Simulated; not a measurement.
Trial structure: [GeF2]+, start shape: bent 90.

```xyz
3

Ge     0.0000     0.0000    -0.8808
F      1.3212     0.0000     0.4404
F     -1.3212     0.0000     0.4404
```
Charge +1, spin multiplicity 2.

Calculation: PBE/def2-TZVP, unrestricted.

After 6 energy evaluations the energy has fallen by 19.2 kcal/mol and the intended bonds are there, in a shape that is bent, 118°. The end point (C2v): minimum.

Final distances Ge1–F2 1.707 Å, Ge1–F3 1.707 Å; angles at Ge1 118°.

At the end point <S²> = 0.75. Bonds are judged by distance (1.2 times the sum of covalent radii, 1.32 for bridging hydrogen, 1.5 where pieces are held stiffly; atoms across a flat four-ring of two O, N, S or halogen bridges, and doubly bridged s-block atoms, are not joined).
